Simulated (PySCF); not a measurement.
A computed series [M(CN)2]+

Computed with PySCF 2.14.0, PBE0, def2-SVP on the ligands, density fitting, scalar-relativistic core potentials, no spin-orbit coupling, vacuum. Each member is relaxed from one template within its symmetry. Distances are means of the shortest metal–ligand contacts, charges and spins Mulliken's; removal energies are rigid, with the ligand's formal charge and no counterpoise, so too large; for an anion taken off a cation in vacuum most of it is the attraction of opposite charges, and multiply charged cations can part far more cheaply with an electron moved from ligand to metal. lcecp potentials hold a fixed number of 4f electrons in the core, out of states, spins and gaps.

```
metal      basis on the metal  point group  M–CN (Å)  charge on M (e)  removal of one CN (eV)  strongest infrared band, degenerate modes summed (cm⁻¹)  unstable modes (below −25 cm⁻¹)
   La  lcecp-1-SVP with ECP46          C2v     2.378             1.67                   12.94                                                     2264                                0
   Pr  lcecp-1-SVP with ECP48          C2v     2.341             1.64                   13.14                                                     2264                                0
   Sm  lcecp-1-SVP with ECP51          C2v     2.298             1.62                   13.41                                                     2267                                0
   Tb  lcecp-1-SVP with ECP54          C2v     2.260             1.59                   13.67                                                     2269                                0
   Lu  lcecp-1-SVP with ECP60          C2v     2.198             1.53                   14.16                                                     2278                                0
```

Q: What does the calculation give for Er, lcecp-1-SVP with ECP57?

A: point group: C2v, M–CN (Å): 2.225, charge on M (e): 1.57, removal of one CN (eV): 13.92, strongest infrared band, degenerate modes summed (cm⁻¹): 2273, unstable modes (below −25 cm⁻¹): 0.
```xyz
5

Er    0.0000    0.0000   -0.5652
C     1.8323    0.0000    0.6967
N     2.8352    0.0000    1.2950
C    -1.8323    0.0000    0.6967
N    -2.8352    0.0000    1.2950
```

From La to Lu the M–CN distance shrinks by 0.18 Å, the lanthanide contraction, and the energy to remove one CN rises by 1.22 eV.

One start shape was tried for each, so a minimum needn't be the lowest isomer.

Cost: 24 timed runs behind this (inputs of 5 atoms) took 0.3 to 35 s of wall time each (median 18 s), on 2 threads of various AMD EPYC, Arm Neoverse and Intel Xeon processors. The hosts were shared, so the times are rough.
